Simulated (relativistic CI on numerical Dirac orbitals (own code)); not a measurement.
## Radial parameters of Am⁺

Calculated at this level of theory: Dirac-Coulomb-Breit CI, KLI orbitals optimised for each configuration, a model potential for QED, valence Slater integrals scaled by 0.85, P86 correlation energy added to each configuration (own radial code, finite nucleus).

Slater integrals F^k, G^k are unscaled and averaged over j, outside the closed core [Rn]; ζ comes from projecting the Hamiltonian with its Breit term on Σ l·s of the shell.

- 5f7 7s: F^2(5f,5f) = 72196, F^4(5f,5f) = 46485, F^6(5f,5f) = 33897, ζ(5f) = 2371.2, G^3(5f,7s) = 4483.1 cm⁻¹; <r>(5f) = 1.359, <r^2>(5f) = 2.347, <r>(7s) = 3.811, <r^2>(7s) = 16.33 (bohr units).
- 5f6 7s2: F^2(5f,5f) = 77264, F^4(5f,5f) = 50101, F^6(5f,5f) = 36650, ζ(5f) = 2555.9 cm⁻¹; <r>(5f) = 1.279, <r^2>(5f) = 2.015 (bohr units).
- 5f8: F^2(5f,5f) = 66700, F^4(5f,5f) = 42606, F^6(5f,5f) = 30962, ζ(5f) = 2166.8 cm⁻¹; <r>(5f) = 1.458, <r^2>(5f) = 2.798 (bohr units).

Correlation outside the listed configurations is missing or only estimated: errors of thousands of cm⁻¹ between configurations and terms are usual at this charge. Rates and lifetimes follow the computed energies and can be off by large factors. The fine structure of a lone outer electron comes out too small, for d and f at times inverted, and misplaced configurations move strength between like terms. 1 of the 10 excited levels that our extract of the measured tables holds in this range could be paired (the sources list more); they are missed by 1370 cm⁻¹ on average and 1370 at most, and levels without a partner can miss by more. Some levels of the ground configuration have no partner and can miss by 10 % or more.

Averages of the first 5 configurations, taken without configuration mixing, which lowers the lowest level and can move excited configurations by several eV; other configurations of the list can lie among them:

```json
{"Configuration": "5f7 7s", "Parity": "odd", "States": "6864", "Average energy above the lowest level (eV)": "7.7"}
{"Configuration": "5f6 7s2", "Parity": "even", "States": "3003", "Average energy above the lowest level (eV)": "8.0"}
{"Configuration": "5f8", "Parity": "even", "States": "3003", "Average energy above the lowest level (eV)": "11.5"}
{"Configuration": "5f7 8s", "Parity": "odd", "States": "6864", "Average energy above the lowest level (eV)": "13.7"}
{"Configuration": "5f6 8s2", "Parity": "even", "States": "3003", "Average energy above the lowest level (eV)": "23.6"}
```

Time and hardware: the calculation behind this took 1.8 s (wall time) on one thread (processor not recorded).
